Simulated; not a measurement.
`C=CB(F)F` + CH₃OH → `COB(F)F` + `C=C` at 400 K and 1 bar (ligand exchange at a B–C bond).

Isolated molecules relaxed with PBE0-D4/def2-TZVP; ΔE leaves out vibrations. CCSD(T)/CBS is the MP2 limit (def2-TZVPP, def2-QZVPP) plus CCSD(T) − MP2 in def2-TZVPP, frozen cores. This one scheme is used for every species. One conformer a species, not always the lowest.

```json
{"species": "`C=CB(F)F`", "CCSD(T)/CBS energy (Eh)": "-302.40039", "H − E (kJ/mol)": "162.9", "S (J/(mol·K))": "330.7"}
{"species": "CH₃OH", "CCSD(T)/CBS energy (Eh)": "-115.61712", "H − E (kJ/mol)": "151.2", "S (J/(mol·K))": "252.6"}
{"species": "`COB(F)F`", "CCSD(T)/CBS energy (Eh)": "-339.57759", "H − E (kJ/mol)": "164.6", "S (J/(mol·K))": "341.6"}
{"species": "`C=C`", "CCSD(T)/CBS energy (Eh)": "-78.48111", "H − E (kJ/mol)": "149.4", "S (J/(mol·K))": "232.7"}
```

H − E and S are ideal-gas, rigid-rotor, harmonic terms from PBE0-D4/def2-TZVP, for one conformer and one mirror image of each species. 1 Eh = 2625.50 kJ/mol, R = 8.31446 J/(mol·K).

Problem. By hand: ΔE, ΔH, ΔS and ΔG.

Solution. ΔE = (-339.57759) + (-78.48111) − (-302.40039) − (-115.61712) = -0.04119 Eh = -108.1 kJ/mol. Δ(H − E) = 164.6 + 149.4 − 162.9 − 151.2 = -0.1, so ΔH = -108.2 kJ/mol. ΔS = 341.6 + 232.7 − 330.7 − 252.6 = -9.0 J/(mol·K). ΔG = -108.2 − 400 × (-9.0)/1000 = -104.6 kJ/mol.

Problem. By hand: the equilibrium constant, and the temperature at which ΔG would vanish if ΔH and ΔS stayed fixed.

Solution. log₁₀ K = −ΔG/(RT ln 10) = 13.7. ΔG = 0 at ΔH/ΔS = 12022 K, far beyond where these terms or the molecules hold.

The number of gas molecules stays the same, so ΔS is small and ΔH decides. A doubt of 5 kJ/mol in ΔE shifts log₁₀ K by 0.7 here. Other conformers and mirror images would add mixing entropy, several J/(mol·K) or more a flexible species. Modes under 60 cm⁻¹, often nearly free rotors, make the harmonic entropy too high. These are equilibria of isolated gas molecules and say nothing of rates. Largest T1 diagnostic: 0.013 (customary marks: 0.02 for closed shells, 0.045 for open ones).

Wall times of runs on species here (6 to 8 atoms): PBE0-D4/def2-TZVPP single point (4 runs), 0.5 to 3 s each on 2 threads; PBE0-D4/def2-TZVP relaxation (4 runs), 2.9 to 45 s each on 2 threads; MP2/def2-QZVPP single point (2 runs), 18 to 25 s each on 2 threads; CCSD(T)/def2-TZVPP single point (4 runs), 2.7 s to 1.9 min each on 2 threads; CCSD(T)/def2-QZVPP single point (2 runs), 7 to 87 s each on 2 threads, plus one NVIDIA H100 GPU for one of the runs; PBE0-D4/def2-TZVP vibrational analysis (4 runs), 12 s to 2.3 min each on 2 threads. The processor was AMD EPYC 7R13 (where recorded). Some hosts and some GPUs were shared, and the program was a development build.
